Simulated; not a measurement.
Isolated molecules relaxed with PBE0-D4/def2-TZVP; ΔE leaves out vibrations. CCSD(T)/CBS is the MP2 limit (def2-TZVPP, def2-QZVPP) plus CCSD(T) − MP2 in def2-TZVPP, frozen cores. This one scheme is used for every species. Double bonds are as drawn, so ΔE can hold a change between cis and trans. Functionals use def2-TZVPP. One conformer a species, not always the lowest.

Consider the formal exchange of groups at the Al–C bond: `C#[C][AlH][OH]` + `N/C=C\F` → `[OH][AlH]/[CH]=C/F` + `C#CN`.

`C#[C][AlH][OH]`:

Cartesian coordinates in Å:
```
C 2.093 0.306 0.237
C 0.888 0.201 0.283
Al -1.010 0.043 0.372
O -1.856 -0.565 -0.959
H 3.155 0.400 0.199
H -1.840 0.453 1.638
H -1.430 -0.838 -1.770
```

`N/C=C\F`:

Cartesian coordinates in Å:
```
N -0.368 0.770 0.931
C 0.101 -0.378 0.316
C 0.479 -0.477 -0.951
F 0.351 0.578 -1.787
H -0.662 1.492 0.292
H -1.041 0.614 1.663
H 0.227 -1.248 0.949
H 0.914 -1.350 -1.412
```

`[OH][AlH]/[CH]=C/F`:

Cartesian coordinates in Å:
```
O 2.008 -0.055 0.058
Al 0.699 1.011 0.243
C -1.025 0.195 0.009
C -1.087 -1.098 -0.276
F -2.239 -1.754 -0.457
H 2.922 0.206 0.145
H 0.935 2.539 0.580
H -1.975 0.721 0.092
H -0.238 -1.766 -0.394
```

`C#CN`:

```xyz
6

C     1.248   -0.671    0.285
C     0.223   -0.122   -0.019
N    -0.907    0.482   -0.423
H     2.153   -1.156    0.558
H    -1.759   -0.002   -0.182
H    -0.959    1.469   -0.220
```

```
      level  ΔE (kJ/mol)
LDA (SPW92)         29.1
  r2SCAN-D4         40.2
    r2SCAN0         39.2
HF/def2-SVP         41.6
```

**Question.** What does CCSD(T)/CBS give? (Estimate.)

**Answer.** The calculation gave: +49.4 kJ/mol. The listed levels differ from it by -20.3, -9.2, -10.2, -7.8 kJ/mol.

Largest T1 diagnostic among the species: 0.014.

At CCSD(T), def2-SVP lies −5.2 kJ/mol from the extrapolated value and def2-TZVPP −1.5 kJ/mol. Leaving LDA and LC-ωPBE aside and taking each functional with its dispersion term where it has one, the values, not all of them listed here, spread over 9.3 kJ/mol, from PBE-D4 to B2PLYP. LDA lies −6.7 kJ/mol from PBE without D4.

CCSD(T)/CBS has its own doubt, a few kJ/mol and more with outer-core shells, so smaller differences from it don't rank the levels.

Wall times of runs on species here (6 to 9 atoms): CCSD(T)/def2-SVP single point (4 runs), 0.4 to 4.4 s each; PBE0-D4/def2-TZVPP single point (4 runs), 0.6 to 3.9 s each; r2SCAN-D4/def2-TZVPP single point (4 runs), 0.95 to 6 s each; MP2/def2-QZVPP single point (3 runs), 11 to 22 s each; CCSD(T)/def2-TZVPP single point (4 runs), 3.3 s to 2.1 min each; CCSD(T)/def2-QZVPP single point, 2.9 min. They ran on 2 threads of Arm Neoverse V2 or Intel Xeon Platinum 8259CL (where recorded). Some hosts were shared with other jobs. The program was a development build.
